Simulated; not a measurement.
`C#[C][Sn]([F])([C]#C)[C]#C`. Total charge 0; spin multiplicity 1. Sn: def2 effective core potential. Geometry: relaxed with PBE0-D4/def2-TZVP.

```xyz
11

C    -2.525   -1.002    1.588
C    -1.447   -0.748    1.114
Sn    0.382   -0.300    0.291
F     1.668   -1.313    1.272
C     0.539   -0.916   -1.664
C     0.622   -1.271   -2.812
C     0.897    1.674    0.540
C     1.190    2.834    0.680
H    -3.477   -1.231    2.011
H     0.699   -1.587   -3.827
H     1.452    3.860    0.807
```

(1) What is the dipole moment at ωB97M-V/def2-TZVPP? (Estimate.)

(2) And with PBE, r2SCAN, B3LYP? (An estimate is asked.)

(3) Give the Mulliken charges with ωB97M-V, PBE, r2SCAN in def2-TZVPP. (Estimate.)

## Answers

(1) The calculation gave: 2.96 D, with components (-1.99, 1.57, -1.52) D in this frame, pointing from negative to positive charge.

(2) Computed: PBE 2.80 D, r2SCAN 2.92 D, B3LYP 2.94 D.

(3) The calculation gave: 
```
atom  ωB97M-V    PBE  r2SCAN
  C1    -0.05  -0.11   -0.12
  C2    -0.51  -0.42   -0.46
 Sn3     1.46   1.38    1.50
  F4    -0.47  -0.44   -0.48
  C5    -0.51  -0.42   -0.46
  C6    -0.05  -0.11   -0.12
  C7    -0.51  -0.42   -0.46
  C8    -0.05  -0.11   -0.12
  H9     0.24   0.21    0.23
 H10     0.24   0.21    0.23
 H11     0.24   0.21    0.23
```

B3LYP here is the variant with VWN-RPA as its local correlation; programs differ in this.

Wall times of runs on this molecule (11 atoms): PBE0-D4/def2-TZVPP single point, 11 s; B97M-V/def2-TZVPP single point, 21 s; wB97M-V/def2-TZVPP single point, 33 s; PBE0-D4/def2-TZVP relaxation, 97 s; PBE0-D4/def2-TZVP vibrational analysis, 13 min. They ran on 4 threads of Intel Xeon at 2.5 GHz. The hosts were shared, and the program was a development build.
